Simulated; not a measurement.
Reactions of `[PH2][GaH2]`.

Program: an electronic-structure code. Geometries: PBE0-D4/def2-TZVP. ΔE: electronic, gas phase. CBS: MP2 limit from def2 TZ/QZ plus the TZ coupled-cluster correction, frozen cores. This one scheme is used for every species. For Ga, Ge outer-core shells are correlated without core-valence functions, which leaves a few kJ/mol of doubt a bond. Scalar relativity is left out up to krypton. One conformer a species, not always the lowest. Close contacts that the SMILES don't draw, and that count in the energies: Ga···S 2.53 Å in `S[PH][GaH2]`.

Q: Order these by ΔE at CCSD(T)/CBS, lowest first. (Estimate.)
A. `[PH2][GaH2]` + `N=C(O)O` → `OC(O)=NP` + `[GaH3]`
B. `[PH2][GaH2]` + `N[SiH2]F` → `F[SiH2]NP` + `[GaH3]`
C. `[PH2][GaH2]` + `F[SiH2]N[SiH3]` → `F[SiH2][N]([SiH3])[GaH2]` + PH₃
D. `[PH2][GaH2]` + `COC[SiH2]F` → `COC[SiH2]P` + `[F][GaH2]`
E. `[PH2][GaH2]` + `[OH][AlH2]` → `[AlH2][O][GaH2]` + PH₃
F. `[PH2][GaH2]` + `C[SiH2][GeH2][CH3]` → `[CH3][GeH2][SiH2]P` + `[CH3][GaH2]`
G. `[PH2][GaH2]` + `CS[SiH2]S` → `S[PH][GaH2]` + `CS[SiH3]`

A: E (-32.2 kJ/mol), C (-17.8 kJ/mol), F (+32.4 kJ/mol), G (+48.1 kJ/mol), D (+57.3 kJ/mol), A (+69.2 kJ/mol), B (+78.4 kJ/mol).

Largest T1 diagnostic: 0.015, for `[AlH2][O][GaH2]`.

Wall times of runs on species here: PBE0-D4/def2-TZVP vibrational analysis (15 runs), 8.5 s to 3.4 min each. They ran on 2 to 4 threads of various AMD EPYC and Arm Neoverse processors (where recorded), plus one NVIDIA H100 GPU for one of the runs. Some shared hosts and GPUs; development build.
